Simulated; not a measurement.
Mn2+, configuration [Ar] 3d5 (the NIST ground configuration). Calculated with a radial shooting solver on a logarithmic mesh with Libxc functionals: non-relativistic Kohn-Sham, AM05, spin-unpolarised, spherical densities, point nucleus.

X-ray form factor f0, the Fourier transform of the density (f0(0) = 23):

sin(theta)/lambda (1/angstrom)  f0 (electrons)
0.05                                    22.699
0.1                                     21.849
0.15                                    20.585
0.2                                     19.072
0.25                                    17.462
0.3                                     15.871
0.4                                     13.025
0.5                                     10.810
0.6                                      9.216
0.8                                      7.344
1                                        6.323
1.25                                     5.348
1.5                                      4.432
2                                        2.916

The run behind this took 0.07 s (wall time) on one thread (processor not recorded).
